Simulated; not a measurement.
Species: AgCl, net charge 0, singlet state. SMILES: [Cl][Ag]

Atoms: Ag1, Cl2. Bonds: Ag1-Cl2.

Optimised bond lengths (Å) and angles (degrees) at several levels: HF/def2-TZVP with the program; B3LYP-D3(BJ)/def2-TZVP with the program; wB97X-V/def2-TZVP with the program.

| coordinate | HF/def2-TZVP | B3LYP-D3(BJ)/def2-TZVP | wB97X-V/def2-TZVP |
|---|---|---|---|
| Ag1-Cl2 | 2.380 | 2.308 | 2.292 |
